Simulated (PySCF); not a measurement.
From computed data to an observable: oscillator strength and radiative lifetime

Al(F)2(Me)(SH2) (CH5AlF2S), SMILES S.[F][Al]([CH3])[F] (of its parts, which are bonded in the computed structure), neutral, multiplicity 1.

The structure is a stationary point at B3LYP-D3(BJ)/def2-SVP. The structure was generated by enumeration; whether it is a known compound was not checked.

TDDFT-PBE/def2-SVPD (PySCF) puts the first singlet state with f over 0.02 at 5.81 eV (vertical), with the transition dipole (-0.236, -0.442, 0.000) in atomic units.

Question: Find the oscillator strength, the wavelength and the radiative lifetime that this transition would have in vacuum if emission retraced absorption.

Answer: 
|μ|² = 0.2511 au, so |μ| = 1.27 D. ΔE = 5.81/27.211 = 0.2135 hartree. f = (2/3) ΔE |μ|² = 0.036 (the program prints 0.036).
λ = 1239.84/5.81 = 213 nm; ν = 46861 cm⁻¹.
Einstein's coefficient A = 0.6670 ν² f s⁻¹ (ν in cm⁻¹) = 5.2e7 s⁻¹, so τ = 1/A = 19 ns. This state is S2; the lower singlet has f = 0.000. The figure is the radiative limit of this one transition; relaxation, internal conversion, crossing to triplets and a medium change what is measured.
